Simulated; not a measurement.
The gradient vanishes at this geometry of BH3N.

```xyz
5

B     -0.4754     0.0167     0.0067
N      0.8279    -0.2287    -0.0228
H     -1.3109    -0.8626    -0.0338
H     -0.8684     1.1726     0.0774
H      1.8267    -0.0981    -0.0275
```
Charge 0, spin multiplicity 2.

Task: Is this stationary point a minimum or a saddle point for PBE-D3(BJ)/def2-TZVP, unrestricted? Give the evidence from the Hessian.

Result: Minimum. Harmonic wavenumbers (cm⁻¹): 239, 315, 707, 852, 997, 1411, 2373, 2458, 3676. The finite-difference Hessian keeps the D3 coordination weights fixed. Another start of this set ends 32.64 kJ/mol lower at this level ([BH]N; Cs). At this point <S²> = 0.76.
